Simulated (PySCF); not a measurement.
**Telling isomers of C$_{4}$H$_{7}$N$_{2}$P apart by NMR**

- coordinates at the GFN2-xTB level
- σ from GIAO-PBE0/pcSseg-1
- run in PySCF 2.14.0 with density-fitted response routines
- one averaged value for each set of equivalent atoms, non-relativistic Hamiltonian, gas phase, one computed conformer

Scale: TMS for 1H (σref 31.72) and 13C (σref 186.93) (reference shieldings calculated alike). Splittings of carbon signals by F and P are missing where no couplings were computed. Where no couplings were computed, multiplicities follow the n + 1 count of equivalent neighbours, and m marks all less simple cases (inequivalent or close neighbours, rings, F or P nearby). Shifts are as computed. Against solution values, carbons near 30 ppm lie about +3 ppm off and those near 130 ppm about +5 ppm. Of 1211 compounds with measured shifts, 218 miss one by over three times the rms of a fit or turn the order of signals round; such compounds aren't used in these exercises. OH and NH positions are gas-phase values without hydrogen bonding to other molecules.

(1) Tabulate the signals of `Cc1n[nH]c(C)p1`, `Cc1pcnn1C`, `CCc1[nH]ncp1` and their relative energies.

(2) What is the quickest way to tell Cc1pcnn1C from CCc1[nH]ncp1?

(3) What is the quickest way to tell Cc1n[nH]c(C)p1 from CCc1[nH]ncp1?

(4) What is the quickest way to tell Cc1n[nH]c(C)p1 from Cc1pcnn1C?

Answers

(1) 
```tsv
SMILES	carbon types	δC	δH	E rel. (kcal/mol)
Cc1n[nH]c(C)p1	2×C 2×CH3	183.1, 181.4, 21.1, 17.8	9.62 (br s, 1H), 2.82 (m, 3H), 2.77 (m, 3H)	0.0
Cc1pcnn1C	1×C 1×CH 2×CH3	176.8, 164.9, 40.1, 17.4	8.51 (m, 1H), 4.12 (s, 3H), 2.72 (m, 3H)	5.0
CCc1[nH]ncp1	1×C 1×CH 1×CH2 1×CH3	186.5, 167.8, 26.9, 23.0	10.19 (br s, 1H), 8.68 (m, 1H), 3.10 (m, 2H), 1.35 (t, 3H)	3.9
```

Energies are electronic energies at PBE0/pcSseg-1 on these geometries, without zero-point or thermal terms, each for the one conformer computed, which needn't be the lowest.

(2) Both give the same number of carbon signals, but DEPT or the intensities differ. The first has a methyl carbon bonded to N (CH3) at 40.1 ppm, the second an sp3 CH2 on an aromatic ring at 26.9 ppm. Their most deshielded carbons lie at 176.8 and 186.5 ppm.

(3) Both give the same number of carbon signals, but DEPT or the intensities differ. The first has a methyl carbon on an aromatic ring (CH3) at 17.8 ppm, the second an aromatic CH next to a ring nitrogen at 167.8 ppm. Their most deshielded carbons lie at 183.1 and 186.5 ppm. In the proton spectra the most deshielded non-exchanging signals are 2.82 (m, 3H) and 8.68 (m, 1H).

(4) Both give the same number of carbon signals, but DEPT or the intensities differ. The first has a substituted aromatic carbon next to a ring nitrogen (C) at 183.1 ppm, the second an aromatic CH next to a ring nitrogen at 164.9 ppm. Their most deshielded carbons lie at 183.1 and 176.8 ppm. In the proton spectra the most deshielded non-exchanging signals are 2.82 (m, 3H) and 8.51 (m, 1H).

Run times: 3 timed runs behind this (PBE0/pcSseg-1 NMR shielding; inputs of 14 atoms) took 16 to 67 s of wall time each, on one thread of Arm Neoverse V1 (where recorded). Some hosts were shared with other jobs, which can slow a run.
